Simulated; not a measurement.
Harmonic frequencies (cm⁻¹) at PBE0-D4/def2-TZVP from the program: 133, 274, 294, 431, 460, 488, 575, 759, 811, 840, 971, 1062, 1088, 1198, 1348, 1421, 1463, 1562, 1682, 1746, 3022, 3445, 3711, 3795.

Each molecule was computed in one conformer, which needn't be the lowest.

(1) Which molecule is it?
A. `N/C(O)=N\C=O`
B. `NC1(O)N=C1O`
C. `C=C(F)N[SiH3]`
D. `B[SiH2]CCl`

## Answers

(1) A.

Wall times of runs on species here: PBE0-D4/def2-TZVP vibrational analysis (4 runs), 52 s to 2.9 min each. They ran on 2 to 4 threads of AMD EPYC 9B45 or Arm Neoverse V2 (where recorded). Some shared hosts; development build.
